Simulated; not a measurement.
Values are calculated unless marked as measured or tabulated.
Species: the astatine ion At3+. Configuration: [Hg] 6p(up 1.5, down 0.5) (fractional occupations, a model configuration). Code: a radial shooting solver on a logarithmic mesh with Libxc functionals. Model: scalar-relativistic Kohn-Sham, PBE, spin-polarised, spherical densities, finite nucleus; Fermi nuclear charge, rms radius 5.5391 fm.

Local quantities along the radius. ELF = 1/(1 + alpha^2) is the electron localisation function; alpha = (tau - tau_W)/tau_unif compares the Pauli kinetic energy density with that of the uniform gas (summed over spins); r v_xc is r times the local exchange-correlation potential of spin up (hartree bohr); 4 pi r^2 rho is in e/bohr; s = |grad rho|/(2 (3 pi^2)^(1/3) rho^(4/3)) is the reduced gradient. tau is taken from the large components.

r (bohr)    ELF    alpha   r v_xc  4 pi r^2 rho       s
0.000927  1.000  0.02154  -0.1489         13.25  0.9527
0.001246  0.999  0.02388  -0.1693         19.98  0.8270
0.001689  0.999  0.02758  -0.1978         29.85  0.7334
0.002271  0.999  0.03328  -0.2334         42.97  0.6714
0.003053  0.998  0.04264  -0.2766         59.73  0.6347
0.004105  0.997  0.05896  -0.3264         79.28  0.6213
0.005564  0.992  0.09093  -0.3815         99.50  0.6311
0.00748   0.976   0.1562  -0.4342         114.6  0.6632
0.01006   0.915   0.3054  -0.4790         120.0  0.7103
0.01363   0.695   0.6628  -0.5113         114.3  0.7358
0.01832   0.396    1.234  -0.5326         106.4  0.6360
0.02464   0.357    1.342  -0.5840         112.6  0.3946
0.03339   0.592   0.8297  -0.7279         140.0  0.2803
0.04489   0.742   0.5897  -0.8579         162.4  0.3584
0.06036   0.608   0.8034  -0.9029         150.2  0.4706
0.08115   0.353    1.354  -0.9027         128.2  0.3698
0.11      0.546   0.9118   -1.091         144.5  0.2068
0.1479    0.707   0.6433   -1.239         148.3  0.3572
0.1988    0.387    1.260   -1.146         101.8  0.4673
0.2694    0.434    1.143   -1.268         94.53  0.1585
0.3622    0.718   0.6274   -1.498         103.0  0.2990
0.487     0.511   0.9778   -1.353         61.46  0.5493
0.66      0.346    1.376   -1.198         33.04  0.4065
0.8874    0.656   0.7244   -1.309         26.40  0.4084
1.193     0.550   0.9051   -1.192         15.11  0.6519
1.604     0.377    1.286   -1.026         6.713  0.8046
2.174     0.489    1.022  -0.9322         2.870   1.048
2.923     0.445    1.117  -0.6774        0.8722   1.957
3.929     0.105    2.924  -0.5066        0.1264   4.800
5.325     0.003    18.54  -0.2612      0.005674   17.54

On this mesh the ELF has minima near r = 0.021, 0.081, 0.23, 0.57, 1.6 bohr, which separate the shells, and maxima near 0.045 (0.74), 0.15 (0.71), 0.36 (0.72), 0.89 (0.66), 2.5 (0.52).

Time and hardware: the calculation behind this took 0.32 s of wall time on one thread (processor not recorded).
